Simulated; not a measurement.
Species: Bk+. Configuration: [Rn] 5f8.5 6d1 7s0.5 (fractional occupations, a model configuration).

All-electron calculation, scalar-relativistic Kohn-Sham, SCAN, spin-unpolarised, spherical densities, finite nucleus; meta-GGA in the generalised Kohn-Sham scheme; Fermi nuclear charge, rms radius 5.82 fm (estimated from 0.836 A^(1/3) + 0.57 fm). Program: a radial shooting solver on a logarithmic mesh with Libxc functionals.

Energy parts (eV):
total: -872193.07
kinetic: 1049001.10
electron-nucleus: -2228468.40
Hartree: 321452.94
exchange-correlation: -14178.71

Orbitals (lengths in bohr, moments of r in powers of bohr):
orbital,occ.,eigenvalue (eV),<1/r>
1s,2,-132204.7,135.3
2s,2,-25279.44,31.96
2p,6,-20594.29,25.86
3s,2,-6513.375,11.72
3p,6,-5224.347,10.03
3d,10,-4191.104,9.232
4s,2,-1724.792,5.126
4p,6,-1303.315,4.453
4d,10,-908.1693,4.018
4f,14,-502.3703,3.676
5s,2,-397.9333,2.346
5p,6,-264.6675,2.013
5d,10,-131.4433,1.688
6s,2,-62.0843,0.9943
6p,6,-31.3845,0.7685
5f,8.5,-11.4629,1.113
7s,0.5,-9.2620,0.3530
6d,1,-6.8221,0.4404

The highest occupied level is 6d at -6.822 eV. Summed over all electrons, <r^2> = 70.81 bohr^2, which gives a Langevin (diamagnetic) susceptibility term of -56.1 x 10^-6 cm^3/mol. The electron density at the nucleus is 1.054e+07 e/bohr^3 (large components only). The density falls to 0.001 e/bohr^3 at r = 4.42 bohr.

The calculation behind this took 0.19 s of wall time on one thread (processor not recorded).
